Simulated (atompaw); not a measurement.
How hard is this tungsten PAW (atompaw) potential?

* Element: tungsten (W)
* Generator: atompaw 4.2.0.5
* Type: PAW
* Functional: PBE
* Relativity: scalar-relativistic
* Frozen core: [Xe] 4f14
* Valence charge: 6
* Reference configuration: 5d5 6s1 6p0
* Partial waves: 6s (bound): rc 2.45 bohr; 6s channel at 0.6 Ry: rc 2.45 bohr; 6p (bound, empty): rc 3.00 bohr; 6p channel at 0.3 Ry: rc 3.00 bohr; 5d (bound): rc 2.10 bohr; 5d channel at 0.15 Ry: rc 3.00 bohr
* Local potential: bessel scheme, radius 2.40 bohr
* Core correction: smooth core density matched at 2.70 bohr
* Augmentation charge: besselshape compensation charge, radius 2.60 bohr; PAW radius 3.00 bohr; waves and projectors: custom rrkj vanderbiltortho

The pseudo-atom Hamiltonian at the reference potential is diagonalised in spherical Bessel functions j_l(qr) that vanish at 20 bohr, with q² up to the cutoff. All-electron valence levels (Ry): 6s -0.3782, 6p -0.0839, 5d -0.2438.

Q: How do the lowest levels (Ry) of each channel move with the cutoff, and are there ghosts?

A:

```json
{"cutoff (Ry)": "8", "s #1": "-0.3780", "p #1": "-0.0838", "d #1": "-0.0044", "d #2": "0.0625", "f #1": "0.1064", "Σ f·Δε (mRy)": "1197.7"}
{"cutoff (Ry)": "10", "s #1": "-0.3780", "p #1": "-0.0838", "d #1": "-0.0802", "d #2": "0.0586", "f #1": "0.1064", "Σ f·Δε (mRy)": "818.3"}
{"cutoff (Ry)": "15", "s #1": "-0.3782", "p #1": "-0.0839", "d #1": "-0.2086", "d #2": "0.0576", "f #1": "0.1064", "Σ f·Δε (mRy)": "176.5"}
{"cutoff (Ry)": "18", "s #1": "-0.3782", "p #1": "-0.0839", "d #1": "-0.2380", "d #2": "0.0575", "f #1": "0.1064", "Σ f·Δε (mRy)": "29.3"}
{"cutoff (Ry)": "25", "s #1": "-0.3782", "p #1": "-0.0839", "d #1": "-0.2435", "d #2": "0.0575", "f #1": "0.1064", "Σ f·Δε (mRy)": "1.9"}
{"cutoff (Ry)": "30", "s #1": "-0.3782", "p #1": "-0.0839", "d #1": "-0.2435", "d #2": "0.0575", "f #1": "0.1064", "Σ f·Δε (mRy)": "1.5"}
{"cutoff (Ry)": "40", "s #1": "-0.3782", "p #1": "-0.0839", "d #1": "-0.2438", "d #2": "0.0575", "f #1": "0.1064", "Σ f·Δε (mRy)": "0.2"}
{"cutoff (Ry)": "45", "s #1": "-0.3782", "p #1": "-0.0839", "d #1": "-0.2438", "d #2": "0.0575", "f #1": "0.1064", "Σ f·Δε (mRy)": "0.2"}
{"cutoff (Ry)": "400", "s #1": "-0.3782", "p #1": "-0.0839", "d #1": "-0.2439", "d #2": "0.0575", "f #1": "0.1064", "Σ f·Δε (mRy)": "0.0"}
```

Result: no extra level below or beside the all-electron valence levels (s, p, d, f tested); 10 mRy is reached at 21 Ry and 1 mRy at 35 Ry.

Timing: the atompaw run behind this took 8.1 s of wall time on one thread (processor not recorded).
